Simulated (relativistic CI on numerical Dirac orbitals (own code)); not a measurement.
**Slater and spin-orbit integrals, Pa¹³⁺**

These numbers are calculated, not measured: Dirac-Coulomb-Breit CI, orbitals from a KLI potential per configuration, model QED (radiative potential, 1s self-energy scaled to tabulated hydrogen-like ionisation energies), unscaled Slater integrals (own radial code, finite nucleus).

Slater integrals F^k, G^k are unscaled and averaged over j, outside the closed core [Kr] 4d10 4f14 5s2; ζ comes from projecting the Hamiltonian with its Breit term on Σ l·s of the shell.

- 5p6.5d9.5f: ζ(5d) = 25219, F^2(5d,5f) = 101440, F^4(5d,5f) = 67381, G^1(5d,5f) = 123280, G^3(5d,5f) = 77560, G^5(5d,5f) = 55904, ζ(5f) = 2364.5 cm⁻¹; <r>(5d) = 0.8675, <r^2>(5d) = 0.8476, <r>(5f) = 1.086, <r^2>(5f) = 1.342 (bohr units).
- 5p6.5d9.6s: ζ(5d) = 25384, G^2(5d,6s) = 31073 cm⁻¹; <r>(5d) = 0.8657, <r^2>(5d) = 0.8443, <r>(6s) = 1.313, <r^2>(6s) = 1.909 (bohr units).
- 5p6.5d9.6p: ζ(5d) = 25586, F^2(5d,6p) = 61332, G^1(5d,6p) = 19420, G^3(5d,6p) = 19022, ζ(6p) = 77134 cm⁻¹; <r>(5d) = 0.8642, <r^2>(5d) = 0.8412, <r>(6p) = 1.468, <r^2>(6p) = 2.392 (bohr units).

In this model ζ of a weakly bound d, f or g electron outside closed shells comes out too small, for d by up to a factor of two or three and at times with the wrong sign; that of an outer p electron is too small as well.

Averages of the first 10 configurations, taken without configuration mixing, which lowers the lowest level and can move excited configurations by several eV; other configurations of the list can lie among them:

| Configuration | Parity | States | Average energy above the lowest level (eV) |
| --- | --- | --- | --- |
| 5p6.5d10 | even | 1 | 0.0 |
| 5p6.5d9.5f | odd | 140 | 105.1 |
| 5p6.5d9.6s | even | 20 | 71.4 |
| 5p6.5d9.6p | odd | 60 | 103.5 |
| 5p6.5d9.5g | even | 180 | 182.1 |
| 5p5.5d10.5f | even | 84 | 226.5 |
| 5p6.5d9.6d | even | 100 | 142.7 |
| 5p6.5d9.7s | even | 20 | 163.5 |
| 5p5.5d10.5g | odd | 108 | 304.4 |
| 5p6.5d9.7p | odd | 60 | 178.3 |

Timing: the run behind this took 1 s of wall time on one thread of Intel Xeon Platinum 8488C (Sapphire Rapids). The host was shared, so the time is rough.
